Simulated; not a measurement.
Ba2+, 54 electrons, occupied as [Kr] 4d10 5s2 5p5.5 6s0.5 (fractional occupations, a model configuration). Calculated with a radial shooting solver on a logarithmic mesh with Libxc functionals: non-relativistic Kohn-Sham, MS2 meta-GGA, spin-polarised, spherical densities, point nucleus; open shells are filled with parallel spins first (spin-orbit coupling, left out, can overturn this in heavy ions); meta-GGA in the generalised Kohn-Sham scheme; relativity is left out, which matters for an element this heavy.

Local quantities along the radius. ELF = 1/(1 + alpha^2) is the electron localisation function; alpha = (tau - tau_W)/tau_unif compares the Pauli kinetic energy density with that of the uniform gas (summed over spins); s = |grad rho|/(2 (3 pi^2)^(1/3) rho^(4/3)) is the reduced gradient; 4 pi r^2 rho is in e/bohr.

r (bohr)    ELF    alpha       s  4 pi r^2 rho
0.001214  1.000  0.02110  0.3794         2.009
0.001645  0.999  0.02251  0.3855         3.517
0.002229  0.999  0.02458  0.3939         6.050
0.003021  0.999  0.02771  0.4054         10.17
0.004095  0.999  0.03259  0.4215         16.57
0.005549  0.998  0.04065  0.4440         25.87
0.007521  0.997  0.05487  0.4757         38.16
0.01019   0.993  0.08231  0.5202         52.16
0.01381   0.980   0.1415  0.5814         64.55
0.01872   0.925   0.2848  0.6569         70.67
0.02537   0.705   0.6472  0.7105         68.27
0.03439   0.376    1.289  0.6195         63.00
0.0466    0.354    1.352  0.3639         67.25
0.06316   0.615   0.7906  0.2791         84.07
0.0856    0.738   0.5964  0.3894         93.83
0.1151    0.538   0.9275  0.4951         81.11
0.156     0.344    1.382  0.3271         69.83
0.2114    0.629   0.7677  0.2431         79.41
0.2865    0.746   0.5836  0.4830         68.83
0.3883    0.286    1.581  0.6778         34.91
0.5262    0.407    1.208  0.1720         29.51
0.7131    0.782   0.5287  0.3891         31.59
0.9665    0.489    1.023  0.7455         16.52
1.31      0.266    1.660  0.5717         7.856
1.775     0.771   0.5455  0.5940         5.822
2.406     0.683   0.6814   1.224         2.574
3.261     0.120    2.707   2.072        0.6047
4.419     0.316    1.473   2.212        0.1794
5.989     0.942   0.2476   4.638       0.04613
8.117     0.997  0.05909   15.41      0.003718

On this mesh the ELF has minima near r = 0.040, 0.16, 0.45, 1.3, 3.8 bohr, which separate the shells, and maxima near 0.086 (0.74), 0.29 (0.75), 0.71 (0.78), 2.1 (0.81).

Self-consistent cycle (total energy in hartree, residual of the potential): 1: -7883.371429, 4e+00; 2: -7884.196672, 2e+00; 3: -7884.497539, 6e-01; 4: -7884.501627, 2e-02; 5: -7884.501725, 8e-03; 6: -7884.501736, 1e-03; 7: -7884.501737, 4e-04; 8: -7884.501737, 3e-04; 9: -7884.501741, 1e-04; 10: -7884.501735, 5e-05; 11: -7884.501734, 2e-05; 12: -7884.501734, 9e-06; 13: -7884.501734, 3e-06.

Time and hardware: the calculation behind this took 0.29 s on one thread of Arm Neoverse N1. The host was shared, so the time is rough.
